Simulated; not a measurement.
Values are calculated unless marked as measured or tabulated.
Species: No74+. Configuration: [Ar] 3d9 5s1 (not the ground configuration). Level of theory: scalar-relativistic Kohn-Sham, BLYP, spin-polarised, spherical densities, point nucleus; open shells are filled with parallel spins first (spin-orbit coupling, left out, can overturn this in heavy ions) (a radial shooting solver on a logarithmic mesh with Libxc functionals).

Normalised radial functions P(r) = r R(r), r in bohr:

```
   r/bohr * 3s up (the largest magnitude, 3.23, reaches the edge; | marks zero)
0.0004929                             |   *
0.0006317                             |    *
0.0008095                             |     *
 0.001037                             |      *
 0.001329                             |       *
 0.001703                             |        *
 0.002183                             |        *
 0.002797                             |         *
 0.003585                             |          *
 0.004593                             |          *
 0.005886                             |         *
 0.007543                             |       *
 0.009666                             |    *
  0.01239                             |*
  0.01587                        *    |
  0.02034                   *         |
  0.02607              *              |
   0.0334             *               |
   0.0428                 *           |
  0.05485                           * |
  0.07029                             |          *
  0.09007                             |                      *
   0.1154                             |                          *
   0.1479                             |                      *
   0.1895                             |            *
   0.2429                             |    *
   0.3113                             |*
   0.3989                             *
   0.5111                             *
    0.655                             *
   0.8394                             *
    1.076                             *
```

3s up: eigenvalue -12644.4 eV, 2 radial nodes at r = 0.0128, 0.0573 bohr, <r> = 0.123 bohr, 90 % of the charge inside 0.181 bohr.

Cost: the run behind this needed 0.16 s (wall time) on one thread (processor not recorded).
